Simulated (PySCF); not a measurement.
An unknown gives this computed stick spectrum. Method: TDDFT CAM-B3LYP/def2-SVPD, vertical, gas phase, core orbitals frozen in the response in PySCF 2.14.0, density-fitted response routines. Geometries: GFN2-xTB, one conformer each.

| state | λ (nm) | f |
| --- | --- | --- |
| S1 | 361.2 | 0.0001 |
| S2 | 212.7 | 0.050 |
| S3 | 206.6 | 0.0001 |
| S4 | 198.6 | 0.0011 |
| S5 | 190.4 | 0.246 |
| S6 | 186.5 | 0.0004 |
| S7 | 174.7 | 0.0021 |
| S8 | 167.9 | 0.030 |

Triplets computed (Tamm–Dancoff): 3.13, 4.25, 5.29 eV.

Problem. Which structure fits? All have the formula C5H3FO.
A. `C=Cc1c(F)c1=O`
B. `F[C@@H](C#C)C=C=O`
C. `O=CC1=CC/1=C/F`
D. `C#CCC(F)=C=O`
E. `C#CC(=C=O)CF`

Solution. E. Its S1 lies at 3.43 eV; the nearest of the others has S1 at 3.17 eV. S1 is HOMO→LUMO (94%). Löwdin shares by element: HOMO carbon 66% or more, oxygen 14% (atoms not listed hold the other 20%); LUMO carbon 55% or more, oxygen 31%. At the same level the other candidates give, for their lowest levels:
- `C=Cc1c(F)c1=O`: 280 nm (f 0.001); 220 nm (f 0.429); 201 nm (f 0.001); 193 nm (f 0.031); 182 nm (f 0.000); T1 3.41 eV; HOMO -8.90, LUMO -1.03 eV
- `C#C[C@H](F)C=C=O`: 327 nm (f 0.001); 200 nm (f 0.013); 190 nm (f 0.025); 188 nm (f 0.039); 180 nm (f 0.000); T1 3.44 eV; HOMO -8.88, LUMO -0.41 eV
- `C#CCC(F)=C=O`: 476 nm (f 0.001); 209 nm (f 0.002); 205 nm (f 0.026); 202 nm (f 0.007); 184 nm (f 0.002); T1 2.15 eV; HOMO -8.38, LUMO -1.04 eV
- `O=CC1=CC/1=C/F`: 391 nm (f 0.083); 368 nm (f 0.000); 222 nm (f 0.000); 207 nm (f 0.006); 192 nm (f 0.001); T1 2.03 eV; HOMO -7.90, LUMO -1.92 eV

Shape of the structure used: `[CH:1]#[C:2][C:3](=[C:4]=[O:5])[CH2:6][F:7]`: C2–C3–C6–F7 94°.

Cost: 5 timed runs behind this (TDDFT CAM-B3LYP/def2-SVPD; inputs of 10 atoms) took 21 to 41 s of wall time each (median 34 s), on one thread of Arm Neoverse N1 or Arm Neoverse V2. The hosts were shared with other jobs.
